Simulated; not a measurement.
The aim was a calculation of antimony atom (Sb), quartet (core potentials on Sb) with B3LYP/def2-SVP.

Input for the program:
Input:
```yaml
crystal:
  periodic: [false, false, false]
  atoms:
    - {symbol: Sb, position_ang: [0.00000000, 0.00000000, 0.00000000]}
basis:
  gaussian:
    orbitals: def2-SVP
hamiltonian:
  xc: b3lyp
total_charge: 1
magnetization: {spin_polarized: true, initial_magnetization: 3}
```

What the program printed (banner, timings and long lists left out):

```
Error: a molecule whose nuclei and cores have a total charge of 23 cannot have a net charge of 1 together with 3 unpaired electrons
```

**Question.** Find the mistake and give the fix.

**Answer.** The charge was typed as 1. The program stops before any SCF cycle: `Error: a molecule whose nuclei and cores have a total charge of 23 cannot have a net charge of 1 together with 3 unpaired electrons`. Mend: total_charge 0.
```diff
   xc: b3lyp
-total_charge: 1
 magnetization: {spin_polarized: true, initial_magnetization: 3}
```
The mended run converges to -240.28815 Eh.
